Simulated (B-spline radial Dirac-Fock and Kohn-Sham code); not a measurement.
## Binding energies of Pa⁷⁸⁺

System: protactinium as Pa⁷⁸⁺, [Ne] 3s2 3p1; nuclear rms radius 5.6995 fm (A = 231).

Input file task.json (cfg lists n, l and occupation; rrms is the nuclear radius in fm):

```json
{"items": [{
  "Z": 91,
  "q": 78,
  "cfg": [[1, 0, 2], [2, 0, 2], [2, 1, 6], [3, 0, 2], [3, 1, 1]],
  "A": 231,
  "rrms": 5.6995,
  "do": ["binding"]
}]}
```

Run with: `python xray_run.py task.json out`

Method: ΔSCF Dirac-Fock with Breit, self-energy and vacuum polarisation, finite nucleus, configuration average. Computed with a radial finite-basis atomic code. Electron correlation is not included. Energies are counted from the vacuum level.

All terms are in eV, carry their sign (relaxation lowers the binding energy) and add up to the binding energy; ⟨r⟩ is the mean radius of the orbital in the initial state.

| subshell | −ε (Koopmans) | relaxation | Breit | QED | binding energy | ⟨r⟩ (bohr) |
| --- | --- | --- | --- | --- | --- | --- |
| K | 121017.4 | -32.28 | -449.02 | -247.17 | 120288.9 | 0.014 |
| L1 | 28477.8 | -5.12 | -54.08 | -41.91 | 28376.6 | 0.057 |
| L2 | 27768.2 | -7.99 | -90.22 | -3.58 | ? | 0.046 |
| L3 | 24040.6 | -5.28 | -46.10 | -5.92 | 23983.3 | 0.056 |
| M1 | 11528.5 | -0.43 | -13.79 | -11.54 | 11502.7 | 0.139 |
| M2,3 | 10634.4 | -0.42 | -14.77 | -1.91 | 10617.3 | 0.144 |

**Question.** Which binding energy belongs in the row of L2?

**Answer.** 27666.4 eV, the sum of the terms in that row (to rounding).

For the deepest level, K (1s), the Breit terms make up -0.373 % of the binding energy, QED -0.205 % and orbital relaxation -0.027 %.

Spin-orbit splittings: 2p 3683.1 eV.

Going to the tabulated ground configuration of the next ion removes an electron from M2,3 (3p), computed at 10617.3 eV. NIST lists 11290 ± 120 eV as the ionisation energy of this species (theoretical), +672.72 eV from the computed value. Where a p, d or f shell is open in either ion the computed value averages over both j values and all terms, while the table refers to the lowest levels; that difference holds spin-orbit splitting (largest in heavy or highly charged ions), term energies where several electrons share open shells, and correlation, and it can reach 10 % or more.
